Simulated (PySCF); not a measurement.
Working out the ionisation energy of Rn⁺

Rn⁺ [Xe] 4f14 5d10 6s2 6p5 (2P) → Rn²⁺ [Xe] 4f14 5d10 6s2 6p4 (3P). Computed with PySCF 2.14 in aug-cc-pVDZ-PP with ECP60MDF (5s4p3d, 32 functions), with scalar relativity through the core potential. Frozen: 5s2 5p6 5d10. Energies in hartree (1 hartree = 27.21139 eV):

| part | Rn⁺ (lower) | Rn²⁺ (upper) |
| --- | --- | --- |
| UHF | -287.138590 | -286.444788 |
| CCSD correlation | -0.077843 | -0.059893 |
| (T) | -0.000857 | -0.000530 |

Question: What does Hartree-Fock give?

Answer: (-286.444788) − (-287.138590) = 0.693802 hartree = 18.879 eV.

Question: What do CCSD and CCSD(T) give?

Answer: The CCSD correlation energies differ by 0.017950 hartree = 0.488 eV and the triples by 0.000327 hartree = 0.009 eV, so CCSD gives 19.367 eV and CCSD(T) 19.376 eV.

Reference: 18.99 ± 0.06 eV (theoretical estimate listed by NIST; NIST Atomic Spectra Database, ionization energies), between the lowest levels; spin-orbit coupling is absent from the calculation.

A double-zeta basis recovers only part of the correlation energy.

What remains against the reference includes basis incompleteness, the frozen core and higher excitations.

Run times: of two of the runs behind this (PySCF), the shorter took 0.3 s of wall time and the longer 0.35 s, on one thread of Arm Neoverse N1. The hosts were shared with other jobs. Work shared with other runs, such as the integrals, isn't counted.
